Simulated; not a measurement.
A set of 12 reactions (isomerisation), with CCSD(T)/CBS values in kJ/mol:

```json
{"reaction": "`N=C1BCO1` → `NB1CC1=O`", "ΔE": "-102.2"}
{"reaction": "`C[SiH2]OCO` → `OCC[SiH2]O`", "ΔE": "-19.3"}
{"reaction": "`BC(C)N=C=C` → `B/C(=C\\C)N=C`", "ΔE": "-43.0"}
{"reaction": "`O/C=C\\Cl` → `ClC1CO1`", "ΔE": "71.1"}
{"reaction": "`[SiH3]BOC[SiH3]` → `CB[SiH](O)[SiH3]`", "ΔE": "-60.6"}
{"reaction": "`BOCCO` → `CB(O)CO`", "ΔE": "-117.8"}
{"reaction": "`[CH3][Al]([OH])[CH2]F` → `C[O][AlH][CH2]F`", "ΔE": "107.7"}
{"reaction": "`B[SiH](F)C=C` → `B[Si@@H]1C[C@H]1F`", "ΔE": "248.8"}
{"reaction": "`[CH3][AlH][O][SiH3]` → `C[SiH2][AlH][OH]`", "ΔE": "112.6"}
{"reaction": "`S=C1C[SiH2]1` → `[SiH3]C#CS`", "ΔE": "-47.3"}
{"reaction": "`C=N[SiH2][GeH3]` → `N=[C]([SiH3])[GeH3]`", "ΔE": "77.4"}
{"reaction": "`C[As](N)N` → `CN[AsH]N`", "ΔE": "78.1"}
```

Computed with an electronic-structure code on PBE0-D4/def2-TZVP structures; ΔE is electronic, products minus reactants. CCSD(T)/CBS is the MP2 limit (def2-TZVPP, def2-QZVPP) plus CCSD(T) − MP2 in def2-TZVPP, frozen cores. Double bonds are as drawn, so ΔE can hold a change between cis and trans. DFT in def2-TZVPP. B3LYP here is the variant with VWN-RPA as its local correlation; programs differ in this. For As, Ge outer-core shells are correlated without core-valence functions, which leaves a few kJ/mol of doubt a bond. Scalar relativity is left out up to krypton. Each species was taken in one conformer, which may not be the lowest.

Problem. Give the mean, mean absolute and largest difference (level minus CCSD(T)/CBS, kJ/mol) for: PBE-D4, PBE0-D4, B3LYP-D4, ωB97M-V, PBE, PBE0, HF/def2-TZVPP, SCS-MP2/def2-TZVPP, CCSD/def2-TZVPP, CCSD(T)/def2-TZVPP, HF/def2-QZVPP, MP2/def2-QZVPP, SCS-MP2/def2-QZVPP, CCSD/CBS(def2). (Best estimate.)

Solution. The program gave:
| level | mean | mean absolute | largest |
| --- | --- | --- | --- |
| PBE-D4 | -6.1 | 13.0 | -53.8 |
| PBE0-D4 | -4.4 | 10.8 | -37.6 |
| B3LYP-D4 | 0.0 | 5.4 | -9.6 |
| ωB97M-V | 0.1 | 5.2 | -13.8 |
| PBE | -5.9 | 13.3 | -54.2 |
| PBE0 | -4.3 | 11.0 | -38.1 |
| HF/def2-TZVPP | 6.1 | 18.1 | 48.5 |
| SCS-MP2/def2-TZVPP | 1.1 | 6.1 | -15.0 |
| CCSD/def2-TZVPP | 0.5 | 3.6 | -7.7 |
| CCSD(T)/def2-TZVPP | -0.1 | 2.3 | 6.1 |
| HF/def2-QZVPP | 6.7 | 18.6 | 50.5 |
| MP2/def2-QZVPP | 0.1 | 4.4 | 9.0 |
| SCS-MP2/def2-QZVPP | 1.3 | 5.2 | -14.0 |
| CCSD/CBS(def2) | 0.6 | 2.6 | 8.9 |

The largest T1 diagnostic in the set is 0.017, for `S=C1C[SiH2]1` (customary mark 0.02).

CCSD(T)/CBS is a level of theory with its own doubt, and the functionals carry their triple-zeta basis error, so these figures describe this set and don't rank the functionals.

Wall-clock times of runs on species here (7 to 14 atoms): PBE-D4/def2-TZVPP single point (24 runs), 1.2 to 4.4 s each; B3LYP-D4/def2-TZVPP single point (24 runs), 1.9 to 9 s each; B97M-V/def2-TZVPP single point (11 runs), 3.1 to 12 s each; MP2/def2-QZVPP single point (24 runs), 7 to 46 s each; PBE0-D4/def2-TZVP relaxation (24 runs), 7.5 s to 2.7 min each; CCSD(T)/def2-TZVPP single point (24 runs), 16 s to 18 min each. They ran on 2 to 4 threads of various Arm Neoverse and Intel Xeon processors (where recorded). Some hosts were shared with other jobs. The program was a development build.
